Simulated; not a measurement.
Reactions of `C[O][GeH]([OH])[F]`.

Calculated with an electronic-structure code (gas phase, PBE0-D4/def2-TZVP geometries, no zero-point term in ΔE). CCSD(T)/CBS is the MP2 limit (def2-TZVPP, def2-QZVPP) plus CCSD(T) − MP2 in def2-TZVPP, frozen cores. This one scheme is used for every species. Functionals use def2-TZVPP. Triplets are unrestricted, without spin–orbit coupling. For Ge, Se outer-core shells are correlated without core-valence functions, which leaves a few kJ/mol of doubt a bond. Scalar relativity is left out up to krypton. One conformer a species, not always the lowest.

| reaction | PBE0-D4 (kJ/mol) | CCSD(T)/CBS(def2) (kJ/mol) |
| --- | --- | --- |
| `C[O][GeH]([OH])[F]` + `N[SiH2]S[SiH3]` → `[OH][GeH]([F])[S][SiH3]` + `CO[SiH2]N` | -46 | -47 |
| `C[O][GeH]([OH])[F]` → `[OH][GeH2][F]` + `C=O` | 163 | 158 |
| `C[O][GeH]([OH])[F]` → H–F + `C[O][Ge][OH]` | 112 | 106 |
| `C[O][GeH]([OH])[F]` + `N=C([SiH3])[SeH]` → `C[O][GeH]([F])[SeH]` + `N=C(O)[SiH3]` | -43 | -27 |
| `C[O][GeH]([OH])[F]` → `[CH2]` (triplet) + `[OH][GeH]([OH])[F]` | 377 | 378 |
| `C[O][GeH]([OH])[F]` + `C[SiH](S)C#N` → `C[O][GeH]([F])[C]#N` + `C[SiH](O)S` | -21 | -24 |

Largest T1 diagnostic: 0.015, for `C=O`.

Wall-clock times of runs on species here (2 to 11 atoms): PBE0-D4/def2-TZVPP single point (16 runs), 0.15 to 6.5 s each; PBE0-D4/def2-TZVP vibrational analysis (8 runs), 1.2 s to 2.8 min each. They ran on 2 to 4 threads of various AMD EPYC, Arm Neoverse and Intel Xeon processors (where recorded). Some hosts were shared, so the times are rough. The program was a development build.
